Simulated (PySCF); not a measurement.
C₂H₆MgSe, SMILES C[CH2][Mg][SeH]. Atoms are numbered in the order given.

```xyz
10

Mg    -0.1049    -0.6625    -0.1836
C     -0.7376    -2.4100    -1.1760
C     -1.6147    -2.1929    -2.4211
H     -1.2751    -3.0402    -0.4430
H      0.1638    -2.9906    -1.4481
H     -1.0969    -1.6034    -3.1976
H     -2.5479    -1.6532    -2.1842
H     -1.9150    -3.1444    -2.8979
Se     0.6083     1.3947     0.9422
H      1.3616     0.5809     1.9214
```

Geometry: B3LYP-D3(BJ)/def2-SVP. The structure was generated by enumeration; whether it is a known compound was not checked. Other conformers were not sampled.

All values below come from PBE/def2-TZVP (PySCF).

ESP charges are fitted to the potential on shells at 1.4 to 2.0 van der Waals radii. Atomic charges (e):

```tsv
atom	ESP fit	IAO	meta-Löwdin
Mg1	(withheld)	1.31	1.19
C2	-0.13	-0.82	-0.71
C3	0.03	-0.42	-0.34
H4	-0.03	0.13	0.10
H5	-0.03	0.13	0.10
H6	(withheld)	0.13	0.10
H7	(withheld)	0.13	0.10
H8	(withheld)	0.13	0.11
Se9	(withheld)	-0.77	-0.73
H10	0.09	0.05	0.07
```

Question: Fill in the missing entries. (Estimate from the structure and the level; the computed values follow.)

Answer: 
- Mg1, ESP fit: 0.53
- H6, ESP fit: -0.01
- H7, ESP fit: -0.01
- H8, ESP fit: -0.01
- Se9, ESP fit: -0.43
